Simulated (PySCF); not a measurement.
C₂H₈Ge₂. Atoms are numbered in the order given.

```xyz
12

Ge     0.0167     2.3809     0.0000
C     -0.4527     0.4943     0.0000
C      0.4527    -0.4943     0.0000
Ge    -0.0167    -2.3809     0.0000
H      1.5512     2.5015     0.0000
H     -0.5592     3.0788    -1.2475
H     -0.5592     3.0788     1.2475
H     -1.5222     0.2412     0.0000
H      1.5222    -0.2412     0.0000
H      0.5592    -3.0788     1.2475
H      0.5592    -3.0788    -1.2475
H     -1.5512    -2.5015     0.0000
```

Geometry: PBE0-D3(BJ)/def2-SVP.

These are CAM-B3LYP/def2-TZVP (PySCF) values and carry that method's errors.

Atomic charges (e):

```csv
atom,IAO,meta-Löwdin
Ge1,0.51,0.38
C2,-0.36,-0.29
C3,-0.36,-0.29
Ge4,0.51,0.38
H5,-0.10,-0.07
H6,-0.10,-0.07
H7,-0.10,-0.07
H8,0.14,0.11
H9,0.14,0.11
H10,-0.10,-0.07
H11,-0.10,-0.07
H12,-0.10,-0.07
```
